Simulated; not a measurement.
Values are calculated unless marked as measured or tabulated.
Sr IV, configuration [Ar] 3d10 4s2 4p5. Code: a radial shooting solver on a logarithmic mesh with Libxc functionals. Model: Dirac Kohn-Sham, PBE, spin-unpolarised, spherical densities, finite nucleus; open shells fill j = l - 1/2 first; Fermi nuclear charge, rms radius 4.224 fm.

Radial electron density D(r) = 4 pi r^2 rho(r):

r (bohr),D(r) (e/bohr)
0.001319,0.9751
0.001499,1.230
0.001717,1.571
0.001952,1.974
0.002218,2.473
0.002541,3.134
0.002888,3.904
0.003283,4.844
0.003761,6.067
0.004274,7.461
0.004858,9.128
0.005521,11.10
0.006326,13.56
0.00719,16.24
0.008171,19.28
0.009362,22.88
0.01064,26.57
0.01209,30.45
0.01385,34.64
0.01575,38.46
0.0179,41.92
0.0205,44.93
0.0233,46.88
0.02649,47.78
0.03035,47.52
0.03449,46.21
0.0392,44.21
0.04491,41.89
0.05104,40.24
0.05801,39.81
0.06646,41.22
0.07554,44.37
0.08585,48.77
0.09758,53.33
0.1118,56.78
0.1271,57.36
0.1444,54.70
0.1654,48.85
0.188,42.13
0.2137,36.41
0.2448,33.46
0.2783,34.22
0.3163,37.32
0.3624,40.61
0.4118,41.27
0.4681,38.31
0.5363,31.68
0.6095,23.94
0.6927,16.79
0.7936,11.38
0.902,8.650
1.025,7.568
1.175,7.120
1.335,6.516
1.517,5.424
1.724,3.988
1.976,2.473
2.245,1.356
2.552,0.6371
2.924,0.2374
3.323,0.07701
3.777,0.02007
4.327,0.003669
4.918,0.0005573

D(r) has 3 maxima, at r = 0.0276, 0.122, 0.396 bohr, and minima at 0.0566, 0.253 bohr, inside which lie 2.08, 11.04 electrons.

Run time: the calculation behind this needed 0.09 s (wall time) on one thread (processor not recorded).
